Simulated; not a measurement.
Reactions of C$_{6}$H$_{14}$O$_{2}$ (`CCCC(OC)OC`).

Gas-phase electronic energies from the program, PBE0-D4/def2-TZVP geometries. CCSD(T)/CBS is the MP2 limit (def2-TZVPP, def2-QZVPP) plus CCSD(T) − MP2 in def2-TZVPP, frozen cores. This one scheme is used for every species, atoms too. For atomizations the MP2-based limit and the directly extrapolated one differ by several kJ/mol either way, and by 10 to 25 for some Ge, Se and Sn compounds, so smaller differences from it don't rank the levels. Functionals use def2-TZVPP. No spin–orbit coupling; open shells (•) take unrestricted orbitals. Spin–orbit coupling would lower the free atoms: a little for C, O. def2 core potentials past Kr. Bonds to In are less sure, by a few kJ/mol each and by 10 to 20 or more in all where they break to atoms, as the def2 sets lack core-valence functions. One conformer a species, not always the lowest.

| reaction | PBE0-D4 (eV) | r2SCAN-D4 (eV) | revPBE-D4 (eV) |
| --- | --- | --- | --- |
| `CCCC(OC)OC` + `[SiH3]SS` → `CCSS[SiH3]` + `COC(C)OC` | -0.14 | -0.16 | -0.20 |
| `CCCC(OC)OC` → 6 C• + 14 H• + 2 O• | 90.46 | 90.20 | 89.74 |
| `CCCC(OC)OC` + `OCF` → `CCCOCF` + `COCOC` | 0.41 | 0.39 | 0.40 |
| `CCCC(OC)OC` + H₂S → `CCCS` + `COCOC` | 0.18 | 0.20 | 0.13 |
| `CCCC(OC)OC` + H₂ → `CCCCOC` + CH₃OH | -0.55 | -0.47 | -0.45 |
| `CCCC(OC)OC` + `[OH][InH][OH]` → `C[CH2][In]([OH])[OH]` + `COC(C)OC` | -0.12 | -0.13 | -0.13 |
| `CCCC(OC)OC` + H₂ → `COC(C)OC` + `CC` | -0.64 | -0.63 | -0.56 |
| `CCCC(OC)OC` + CH₃OH → `COC(OC)OC` + `CCC` | -0.11 | -0.17 | -0.11 |
| `CCCC(OC)OC` + H₂ → `COCOC` + `CCC` | -0.53 | -0.50 | -0.46 |

Question: Give the CCSD(T)/CBS values in the same order. (Best estimate.)

Answer: The calculation gave: -0.12, 90.01, 0.43, 0.22, -0.54, -0.18, -0.60, -0.07, -0.49 eV.

Largest T1 diagnostic: 0.017, for `[OH][InH][OH]`.

Wall times of runs on species here (2 to 22 atoms): revPBE-D4/def2-TZVPP single point (17 runs), 0.1 to 7 s each on 2 to 4 threads, plus one NVIDIA H100 GPU for 4 of the runs; PBE0-D4/def2-TZVP vibrational analysis (14 runs), 0.15 s to 9.5 min each on 2 to 4 threads, plus one NVIDIA H100 GPU for one of the runs. They ran on various AMD EPYC, Arm Neoverse and Intel Xeon processors (where recorded). Some hosts and some GPUs were shared with other jobs. The program was a development build.
